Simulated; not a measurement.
Neutral lawrencium inside a hard spherical wall (all orbitals vanish at R), configuration held at [Rn] 5f14 7s2 7p1 and not refilled when levels cross. Calculated with a radial shooting solver on a logarithmic mesh with Libxc functionals: scalar-relativistic Kohn-Sham, LDA (Slater exchange, Perdew-Wang correlation), spin-unpolarised, spherical densities, point nucleus. Eigenvalues in eV, with the zero of energy where the potential of the charges vanishes at infinity; a dash marks a level that is unbound or too diffuse for the functional's potential to be trusted. A positive occupied level is held by the wall or, in an anion where self-interaction has pushed it up, behind a barrier. The pressure on the wall is -dE/dV.

R (bohr)	E (hartree)	kinetic (hartree)	e(6p)	e(5f)	e(7s)	e(6d, empty)	e(7p)	e(6f, empty)	pressure (GPa)
free	-37531.1511	47008.556	-32.621	-14.473	-6.810	-3.211	-1.990	-	0
15	-37531.1509	47008.558	-32.600	-14.452	-6.792	-3.192	-1.972	1.752	0.00123
10	-37531.1451	47008.591	-32.291	-14.140	-6.549	-2.922	-1.645	3.818	0.101
6	-37531.0044	47009.267	-29.861	-11.644	-4.414	-0.658	2.221	11.618	8.74
4	-37530.0122	47013.268	-23.793	-5.048	5.303	6.782	18.840	29.851	197
3.5	-37529.0226	47017.155	-20.053	-0.820	13.699	12.142	32.026	41.146	540
2.5	-37521.0953	47047.572	1.467	21.801	69.858	43.740	109.42	96.692	6880
2	-37503.6070	47110.482	39.870	55.034	169.96	98.032	233.45	176.38	35800

Time and hardware: 8 timed runs behind this took 0.26 to 0.38 s of wall time each (median 0.32 s), on one thread (processor not recorded).
